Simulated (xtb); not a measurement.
CN, charge +1, singlet, geometry from GFN2-xTB (a state made from the parent by changing its charge). Base run: GFN2-xTB (xtb).

The xtb input:
```
$ xtb mol.xyz --gfn 2 --chrg 1 --json

# file mol.xyz
2

C     -0.00000000    -0.00000000    -0.59337256
N      0.00000000     0.00000000     0.50860505
```

Variants of this job, named by their change:

```
change          ΔE vs base (mEh)  HOMO-LUMO gap (eV)  G_solv (kcal/mol)  SCF cycles
--------------  ----------------  ------------------  -----------------  ----------
base                       0.000                3.28                  -          11
acc = 0.0001               0.000                3.28                  -          17
alpb = benzene           -95.892                3.28             -60.19          12
alpb = dmso                    …                3.28                  …          12
acc = 0.1                  0.000                3.28                  -          14
etemp = 1000               0.000                3.28                  -          11
alpb = chcl3                   …                   …                  …          12
acc = 1000                 0.000                3.28                  -           9
```

Question: What belongs in the gaps?

Answer: 
- alpb = dmso, ΔE vs base (mEh): -103.0
- alpb = dmso, G_solv (kcal/mol): -64.65
- alpb = chcl3, ΔE vs base (mEh): -112.1
- alpb = chcl3, HOMO-LUMO gap (eV): 3.29
- alpb = chcl3, G_solv (kcal/mol): -70.59

ALPB and GBSA are two models with their own fitted parameters for each solvent, which aren't always the measured dielectric constant.
